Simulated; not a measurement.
`C[Si](Cl)(Cl)I` + `C[Si](F)(F)I` → `Cl[Si](Cl)(I)I` + `C[Si](C)(F)F` at 600 K and 1 bar (redistribution).

Calculated with an electronic-structure code (gas phase, PBE0-D4/def2-TZVP geometries, no zero-point term in ΔE). CBS: MP2 limit from def2 TZ/QZ plus the TZ coupled-cluster correction, frozen cores. Elements past krypton have def2 core potentials. For I outer-core shells are correlated without core-valence functions, which leaves a few kJ/mol of doubt a bond.

| species | CCSD(T)/CBS energy (Eh) | H − E (kJ/mol) | S (J/(mol·K)) |
| --- | --- | --- | --- |
| `C[Si](Cl)(Cl)I` | -1546.10079 | 168.9 | 463.9 |
| `C[Si](F)(F)I` | -826.16288 | 171.7 | 437.6 |
| `Cl[Si](Cl)(I)I` | -1803.70048 | 67.2 | 458.8 |
| `C[Si](C)(F)F` | -568.55831 | 272.9 | 433.1 |

H − E and S are ideal-gas, rigid-rotor, harmonic terms from PBE0-D4/def2-TZVP. 1 Eh = 2625.50 kJ/mol, R = 8.31446 J/(mol·K).

Question: By hand: ΔE, ΔH, ΔS and ΔG.

Answer: ΔE = (-1803.70048) + (-568.55831) − (-1546.10079) − (-826.16288) = 0.00488 Eh = 12.8 kJ/mol. Δ(H − E) = 67.2 + 272.9 − 168.9 − 171.7 = -0.5, so ΔH = 12.3 kJ/mol. ΔS = 458.8 + 433.1 − 463.9 − 437.6 = -9.6 J/(mol·K). ΔG = 12.3 − 600 × (-9.6)/1000 = 18.1 kJ/mol.

Question: By hand: the equilibrium constant, and the temperature at which ΔG would vanish if ΔH and ΔS stayed fixed.

Answer: log₁₀ K = −ΔG/(RT ln 10) = -1.6. ΔH and −TΔS have one sign here, so there is no such temperature.

TΔS isn't small against ΔH here. A doubt of 5 kJ/mol in ΔE shifts log₁₀ K by 0.4 here. These are equilibria of isolated gas molecules and say nothing of rates. Largest T1 diagnostic: 0.011 (customary marks: 0.02 for closed shells, 0.045 for open ones).

Wall-clock times of runs on species here (5 to 11 atoms): PBE0-D4/def2-TZVP relaxation (4 runs), 9 to 29 s each; PBE0-D4/def2-TZVP vibrational analysis (4 runs), 48 s to 2.4 min each. They ran on 4 threads of various AMD EPYC, Arm Neoverse and Intel Xeon processors. The hosts were shared, so the times are rough. The program was a development build.
